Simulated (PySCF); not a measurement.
Isomers of C8H14O2. Method: PBE0-D3(BJ)/def2-SVP geometry optimisation, gas phase (PySCF). One conformer each; no zero-point energy, no entropy. No frequencies were run at this level. Point groups hold within 0.08 Å.

Question: Order them by energy at this level, lowest first, and give relative energies in kcal/mol.
A. `[CH3:1][CH2:2]/[C:3]([CH3:4])=[C:5](/[CH3:6])[O:7][C:8]([CH3:9])=[O:10]` with C1–C2–C3–C4 75°, C3–C5–O7–C8 99°, C5–O7–C8–C9 180°
B. `[CH3:1][C@@H:2]1[CH2:3][CH2:4][CH2:5][CH2:6][C@@H:7]1[O:8][CH:9]=[O:10]` with C6–C7–O8–C9 86°, C7–O8–C9–O10 0°, C1–C2–C3–C4 180°, C2–C3–C4–C5 55°, C3–C4–C5–C6 -55°, C4–C5–C6–C7 54°

Answer: B (0.0), A (18.2).

As drawn, the higher has a C=C bond outside aromatic rings, which the lower lacks.

| SMILES | E (Eh) | E rel (kcal/mol) | dipole (D) | point group | A, B, C (MHz) |
| --- | --- | --- | --- | --- | --- |
| C[C@@H]1CCCC[C@@H]1OC=O | -462.90563 | 0.0 | 2.06 | C1 | 1902, 1111, 823.3 |
| CC/C(C)=C(/C)OC(C)=O | -462.87668 | 18.2 | 1.48 | C1 | 1762, 1007, 768.0 |

Of two timed runs behind this (PBE0-D3(BJ)/def2-SVP geometry optimisation; inputs of 24 atoms), the shorter needed 3.8 min of wall time and the longer 7.4 min, on one thread (processor not recorded).
